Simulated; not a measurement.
`BC1(C)[SiH2]C1=N`, relaxed with RKS PBE0-D4/def2-TZVP from a PBE-D4/def2-SVP geometry. The force threshold is 0.005 eV/Å; the program also tests the step.

Total charge 0; spin multiplicity 1.

Start:

```xyz
14

B     1.269    0.179    0.923
C     0.347   -0.322   -0.147
C    -0.153   -1.726   -0.330
Si   -0.487    1.455    0.880
C    -0.328    0.785   -0.878
N    -0.744    1.000   -2.067
H     1.549    1.390    0.823
H     1.841   -0.470    1.771
H    -0.044   -2.021   -1.397
H     0.396   -2.453    0.297
H    -1.239   -1.804   -0.103
H    -1.769    0.956    1.491
H    -0.180    2.821    1.424
H    -0.460    0.212   -2.688
```

How much energy does the relaxation release, and in how many steps? (An estimate is asked.)

Computed: 7.51 kJ/mol, in 23 steps, 2 of them rejected.

Which bonds change most? (Best estimate.)

The program gave: C2–Si4 from 2.215 to 2.064 Å; B1–H7 from 1.247 to 1.206 Å; Si4–C5 from 1.888 to 1.850 Å.

Give the relaxed structure. (Best estimate.)

The program gave:
```xyz
14

B     1.389    0.243    0.784
C     0.325   -0.235   -0.149
C    -0.210   -1.637   -0.212
Si   -0.632    1.294    0.853
C    -0.382    0.815   -0.916
N    -0.723    1.037   -2.107
H     1.747    1.392    0.701
H     1.908   -0.492    1.569
H     0.076   -2.075   -1.175
H     0.209   -2.256    0.581
H    -1.302   -1.672   -0.161
H    -1.881    0.743    1.428
H    -0.184    2.520    1.541
H    -0.342    0.323   -2.736
```

Wall time of a run on this molecule (14 atoms): PBE0-D4/def2-TZVP relaxation, 89 s. It ran on 4 threads of Intel Xeon Platinum 8375C. The host was shared with other jobs. The program was a development build.
